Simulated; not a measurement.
Results of a calculation; reference values are marked as such.
Species: Pu+. Configuration: [Rn] 5f6 7s1 (the NIST ground configuration). Code: a radial shooting solver on a logarithmic mesh with Libxc functionals. Model: Dirac Kohn-Sham, PBE, spin-unpolarised, spherical densities, point nucleus; open shells fill j = l - 1/2 first.

Radial electron density D(r) = 4 pi r^2 rho(r):

r (bohr),D(r) (e/bohr)
0.0006259,14.27
0.0007345,17.63
0.000862,21.72
0.001012,26.64
0.001187,32.51
0.001382,39.08
0.001622,47.12
0.001903,56.36
0.002233,66.80
0.002621,78.33
0.003076,90.69
0.003609,103.5
0.004235,116.1
0.00497,127.7
0.005833,137.5
0.00679,144.1
0.007968,147.5
0.009351,147.0
0.01097,142.9
0.01288,136.8
0.01511,131.1
0.01773,128.9
0.02081,132.8
0.02442,143.7
0.02866,159.4
0.03363,174.7
0.03915,182.6
0.04595,179.6
0.05392,166.7
0.06327,152.5
0.07425,148.2
0.08714,158.3
0.1023,173.9
0.12,177.4
0.1408,159.2
0.1653,129.7
0.1924,112.3
0.2258,116.1
0.2649,128.4
0.3109,125.2
0.3648,99.72
0.4282,68.43
0.5024,49.06
0.5896,42.96
0.6919,39.96
0.812,33.45
0.9529,25.02
1.109,18.55
1.302,14.07
1.528,10.71
1.793,7.548
2.104,4.715
2.469,2.638
2.897,1.406
3.4,0.7718
3.99,0.4418
4.682,0.2415
5.451,0.1185
6.396,0.04490
7.506,0.01270
8.809,0.002523
10.34,0.0003347

D(r) has 4 maxima, at r = 0.00843, 0.0408, 0.114, 0.282 bohr, and minima at 0.0175, 0.0719, 0.202 bohr, inside which lie 2.08, 10.88, 30.19 electrons.

Timing: the calculation behind this took 0.29 s on one thread (processor not recorded).
